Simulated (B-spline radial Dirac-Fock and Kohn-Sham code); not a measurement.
# Diagram lines of Fm⁺

System: the Fm⁺ ion, configuration 1s2 2s2 2p6 3s2 3p6 3d10 4s2 4p6 4d10 4f14 5s2 5p6 5d10 5f11 6s2 6p6 6d1 7s1 (an excited configuration).

The run's input, task.json:

```json
{"items": [{
  "Z": 100,
  "q": 1,
  "cfg": [[1, 0, 2], [2, 0, 2], [2, 1, 6], [3, 0, 2], [3, 1, 6], [3, 2, 10], [4, 0, 2], [4, 1, 6], [4, 2, 10], [4, 3, 14], [5, 0, 2], [5, 1, 6], [5, 2, 10], [5, 3, 11], [6, 0, 2], [6, 1, 6], [6, 2, 1], [7, 0, 1]],
  "A": 257,
  "rrms": 5.8852,
  "do": ["binding"]
}]}
```

Run with: `python xray_run.py task.json out`

Method: Dirac-Fock ΔSCF + Breit + QED. Computed with a B-spline atomic structure program. A line energy is the difference of two single-hole energies; the list is a selection of electric-dipole transitions between resolved j subshells. Correlation energy is missing from these numbers.

```
 line  energy (keV)  wavelength (Å)
 K-P3       141.900        0.087374
 K-P2       141.884        0.087384
 K-O3       141.641        0.087534
 K-O2       141.545        0.087593
 K-N3       140.534        0.088223
 K-N2       140.159        0.088459
 K-M3       136.503        0.090829
 K-M2       135.134        0.091749
 K-L3       121.053         0.10242
 K-L2       115.278         0.10755
L1-P3        27.566         0.44977
L1-P2        27.550         0.45003
L1-O3        27.306         0.45405
L1-O2        27.211         0.45564
L2-Q1        26.646         0.46529
L2-O4        26.487         0.46809
L1-N3        26.200         0.47322
L2-O1        26.184         0.47352
L1-N2        25.825         0.48010
L2-N4        25.569         0.48490
L2-N1        24.682         0.50233
L1-M3        22.169         0.55927
L2-M4        21.886         0.56650
L3-Q1        20.872         0.59403
L1-M2        20.799         0.59611
L3-O5        20.727         0.59817
L3-O4        20.713         0.59859
L3-O1        20.409         0.60749
L3-N5        19.861         0.62425
L3-N4        19.795         0.62635
```
